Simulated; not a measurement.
Species: the uranium ion U34+. Configuration: [Kr] 4d10 4f12. Method: scalar-relativistic Kohn-Sham, SCAN, spin-polarised, spherical densities, finite nucleus; open shells are filled with parallel spins first (spin-orbit coupling, left out, can overturn this in heavy ions); meta-GGA in the generalised Kohn-Sham scheme; Fermi nuclear charge, rms radius 5.8571 fm; computed with a radial shooting solver on a logarithmic mesh with Libxc functionals.

Radial electron density D(r) = 4 pi r^2 rho(r):

r (bohr),D(r) (e/bohr),spin D(r)
0.001005,22.13,-0.000138
0.001133,25.83,-0.000160
0.001277,30.06,-0.000186
0.00144,34.86,-0.000214
0.001624,40.26,-0.000246
0.001831,46.28,-0.000280
0.002064,52.94,-0.000318
0.002346,60.72,-0.000361
0.002645,68.59,-0.000404
0.002982,76.94,-0.000448
0.003362,85.60,-0.000492
0.003791,94.39,-0.000536
0.004274,103.0,-0.000579
0.004819,111.2,-0.000619
0.005434,118.6,-0.000656
0.006176,125.1,-0.000694
0.006963,129.6,-0.000731
0.007851,132.2,-0.000776
0.008852,132.7,-0.000837
0.009981,131.2,-0.000928
0.01125,128.0,-0.00107
0.01269,123.8,-0.00129
0.01431,119.7,-0.00160
0.01626,116.7,-0.00205
0.01833,116.6,-0.00261
0.02067,120.2,-0.00327
0.0233,128.0,-0.00396
0.02628,139.6,-0.00457
0.02963,153.3,-0.00487
0.0334,166.6,-0.00453
0.03766,176.4,-0.00303
0.0428,179.9,0.000849
0.04826,175.7,0.00827
0.05441,165.4,0.0224
0.06135,153.0,0.0489
0.06917,143.7,0.0970
0.07799,141.7,0.183
0.08794,148.3,0.330
0.09915,160.1,0.573
0.1127,170.2,0.985
0.1271,169.6,1.55
0.1433,156.3,2.32
0.1615,134.4,3.27
0.1821,113.3,4.36
0.2053,101.7,5.44
0.2315,102.4,6.31
0.261,110.1,6.82
0.2967,115.2,6.76
0.3345,108.8,6.10
0.3771,90.34,4.99
0.4252,65.17,3.67
0.4794,40.50,2.40
0.5406,21.54,1.38
0.6095,9.694,0.681
0.6872,3.648,0.285
0.781,1.038,0.0913
0.8806,0.2562,0.0250
0.9929,0.04985,0.00534
1.119,0.007428,0.000857

D(r) has 4 maxima, at r = 0.00857, 0.0425, 0.119, 0.297 bohr, and minima at 0.0173, 0.0755, 0.215 bohr, inside which lie 1.84, 10.90, 30.44 electrons.

The run behind this needed 0.25 s of wall time on one thread (processor not recorded).
